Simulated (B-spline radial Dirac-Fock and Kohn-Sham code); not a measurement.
**Photoemission from Fr⁺ at 2900 eV, detector at θ = 60°, φ = 180°**

System: francium as Fr⁺, [Xe] 4f14 5d10 6s2 6p6. Level of theory: Dirac-Hartree-Slater photoionisation with a Latter tail; cross sections with all multipoles, angular parameters from the dipole term and its interference with E2; a radial atomic solver. Thresholds are orbital energies of the model. For linearly polarised light dσ/dΩ = σ/(4π) [1 + β P₂(cos θ) + (δ + γ cos²θ) sin θ cos φ], with θ from the polarisation vector and φ the angle between the beam and the projection of the electron momentum on the plane normal to the polarisation. The dipole factor is 1 + βP₂ and the non-dipole term is the rest of the bracket. Open shells are filled statistically over j.

```csv
subshell,threshold (eV),σ (kb),β,γ,δ,dipole factor,non-dipole term,dσ/dΩ (kb/sr)
4s,1136.1,11.4,1.80,0.62,-0.001,0.775,-0.134,0.579
4p1/2,998.5,14.0,1.59,0.31,-0.001,0.801,-0.067,0.816
4p3/2,828.1,35.1,1.56,0.10,0.000,0.805,-0.022,2.19
4d3/2,602.9,42.2,1.30,-0.03,0.024,0.837,-0.013,2.76
4d5/2,570.9,59.0,1.35,0.00,0.022,0.832,-0.019,3.82
4f5/2,275.0,25.6,1.07,0.49,0.129,0.866,-0.218,1.32
4f7/2,267.0,32.1,1.05,0.51,0.130,0.869,-0.224,1.65
5s,237.8,3.11,1.83,0.40,-0.002,0.772,-0.086,0.169
5p1/2,186.4,3.44,1.70,0.14,-0.008,0.788,-0.023,0.210
5p3/2,149.2,7.92,1.66,0.02,-0.002,0.793,-0.002,0.498
5d3/2,73.96,6.81,1.40,0.02,0.026,0.826,-0.027,0.433
5d5/2,68.66,9.37,1.40,0.06,0.023,0.824,-0.033,0.590
6s,37.92,0.570,1.83,0.37,-0.002,0.771,-0.077,0.0315
6p1/2,24.57,0.507,1.71,0.11,-0.008,0.786,-0.018,0.0310
6p3/2,19.43,1.05,1.67,0.01,-0.002,0.791,0.000,0.0659
```

Values without a named source are computed, but for edge energies of neutral atoms, which are taken from tables.
